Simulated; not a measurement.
The same ligand exchange along the group B, Al, Ga, In.

Program: an electronic-structure code. Geometries: PBE0-D4/def2-TZVP. ΔE: electronic, gas phase. CBS: MP2 limit from def2 TZ/QZ plus the TZ coupled-cluster correction, frozen cores. This one scheme is used for every species. Functionals use def2-TZVPP. Elements past krypton have def2 core potentials. For Ga, In outer-core shells are correlated without core-valence functions, which leaves a few kJ/mol of doubt a bond. Scalar relativity is left out up to krypton. Each species was taken in one conformer, which may not be the lowest.

| reaction | r2SCAN-D4 (kJ/mol) | CCSD(T)/CBS(def2) (kJ/mol) |
| --- | --- | --- |
| `CB(S)S` + H–F → `FB(S)S` + CH₄ | -124 | -111 |
| `[CH3][Al]([SH])[SH]` + H–F → `[F][Al]([SH])[SH]` + CH₄ | -186 | -180 |
| `[CH3][Ga]([SH])[SH]` + H–F → `[F][Ga]([SH])[SH]` + CH₄ | -100 | -83 |
| `[CH3][In]([SH])[SH]` + H–F → `[F][In]([SH])[SH]` + CH₄ | -85 | -71 |

Largest T1 diagnostic: 0.015, for `[F][In]([SH])[SH]`.

Wall-clock times of runs on species here: PBE0-D4/def2-TZVP vibrational analysis (8 runs), 1.2 s to 2.8 min each. They ran on 2 to 4 threads of various Arm Neoverse and Intel Xeon processors (where recorded). Some shared hosts; development build.
